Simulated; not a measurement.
Input:

Input:
```yaml
crystal:
  periodic: [false, false, false]
  atoms:
    - {symbol: Pb, position_ang: [-0.00000000, -0.00000000, -0.20489551]}
    - {symbol: F, position_ang: [0.00000000, 0.00000000, 1.86682576]}
basis:
  gaussian:
    orbitals: def2-TZVPD
hamiltonian:
  xc: {name: wB97M-V}
total_charge: 1
```

Question: What final total energy does it print?

Answer: -292.42362 Eh (wB97M-V/def2-TZVPD). The basis has 96 functions.

This state (charge 1, singlet) is run at the relaxed geometry of the species with charge 0 and multiplicity 2.
